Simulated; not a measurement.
Numerical settings for the mendelevium ion Md+, [Rn] 5f13 7s1. All-electron calculation, scalar-relativistic Kohn-Sham, LDA (Slater exchange, Perdew-Wang correlation), spin-unpolarised, spherical densities, finite nucleus; Fermi nuclear charge, rms radius 5.89 fm (estimated from 0.836 A^(1/3) + 0.57 fm). Program: a radial shooting solver on a logarithmic mesh with Libxc functionals. The defaults (mesh step 0.008 in ln r, mesh end at 40 bohr or more with all orbitals vanishing there, Anderson mixing 0.5 over 9 steps, residual threshold near 1e-9 with the energy settled to 1e-9 hartree or 1e-11 of itself, here a cap of 97 iterations) give E = -35591.160 hartree and 7s at -9.973 eV in 16 iterations. Run on one thread of a shared host, so times are rough (Intel(R) Xeon(R) 6975P-C): 0.14 s of CPU time, 0.14 s wall, 16 iterations on 2398 mesh points. Changes against that run (0 stands for a change within the tolerance of the run):

| setting | iterations | converged | E (mhartree) | e(7s) (meV) | CPU (s) |
|---|---|---|---|---|---|
| mesh step in ln r 0.003 | 16 | yes | 0 | 0 | 0.37 |
| mesh step in ln r 0.08 | 4 | no | diverged | - | 0.01 |
| mesh step in ln r 0.03 | 16 | yes | +0.0372 | 0 | 0.04 |
| mesh end (bohr) 2 | 13 | level above zero | +1.65e+04 | +1.76e+05 | 0.11 |
| mesh end (bohr) 1 | 14 | level above zero | +4.14e+05 | +1.81e+06 | 0.11 |
| residual threshold 0.01 | 11 | yes | 0 | -0.0154 | 0.11 |
| residual threshold 1e-05 | 11 | yes | 0 | -0.0154 | 0.11 |
| mixing 2.5 | 16 | yes | 0 | 0 | 0.16 |
| linear mixing, mixing 0.05 | 97 | no | -23.5 | -25.3 | 0.88 |
| linear mixing, mixing 0.2 | 88 | yes | 0 | 0 | 0.7 |
| mixing history 20 | 19 | yes | 0 | 0 | 0.18 |
| iteration cap 8 | 8 | no | +0.0145 | +0.869 | 0.09 |

Settled on a wrong energy, with an occupied level pushed above zero by the early mesh end: mesh end (bohr) 2 (+16.5 hartree); mesh end (bohr) 1 (+414 hartree). Apart from these: no run marked as converged misses the energy by more than 1 mhartree. A mesh that ends early acts as a hard wall.
